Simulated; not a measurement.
Geometry optimisation, RKS PBE-D4/STO-3G.

Input:

```yaml
crystal:
  periodic: [false, false, false]
  atoms:
    - { symbol: B, position_ang: [-1.1285, 1.5449, -0.2692] }
    - { symbol: C, position_ang: [0.0002, 0.6454, 0.1355] }
    - { symbol: C, position_ang: [-0.052, -0.6591, -0.1571] }
    - { symbol: B, position_ang: [1.2358, -1.5915, 0.2705] }
    - { symbol: H, position_ang: [-2.1151, 1.1533, -0.8721] }
    - { symbol: H, position_ang: [-1.1301, 2.757, -0.0226] }
    - { symbol: H, position_ang: [0.8733, 1.0919, 0.6658] }
    - { symbol: H, position_ang: [-0.8233, -1.085, -0.6754] }
    - { symbol: H, position_ang: [1.1187, -2.7365, 0.0565] }
    - { symbol: H, position_ang: [2.1041, -1.1715, 0.8711] }
basis:
  gaussian: { orbitals: STO-3G }
hamiltonian:
  xc: pbe
  dispersion: d4
relax:
  f_tol: 0.02
  max_steps: 40
scf:
  lower_state_search: "off"
```

Run as:

```bash
$ dft run input.yaml --threads 1 --pin off --max-ram 2048MiB --backend cpu --events-out ev --progress --plain --runs-dir out
```

Where does it end, and by what steps?

The run converged. Limits of this set-up: minimal basis. After 5 steps the energy has fallen by 0.602 eV; C3 moved furthest, 0.08 Å.

```tsv
step	energy less start (eV)	largest force component (eV/Å)	accepted
0	0.0000	6.194	yes
1	-0.3004	2.184	yes
2	-0.5997	0.140	yes
3	-0.5983	0.199	no
4	-0.6013	0.027	yes
5	-0.6015	0.002	yes
```

```xyz
10
Properties=species:S:1:pos:R:3
B -1.168 1.604 -0.283
C 0.004 0.675 0.130
C 0.019 -0.682 -0.140
B 1.183 -1.616 0.287
H -2.087 1.147 -0.868
H -1.154 2.755 -0.020
H 0.883 1.082 0.673
H -0.860 -1.088 -0.684
H 1.151 -2.772 0.053
H 2.111 -1.157 0.855
```

Whether the end is a true minimum wasn't checked by a vibrational analysis.

The run took 5.1 s on 1 thread of Arm Neoverse V2 (shared host), peak memory 0.09 GiB.
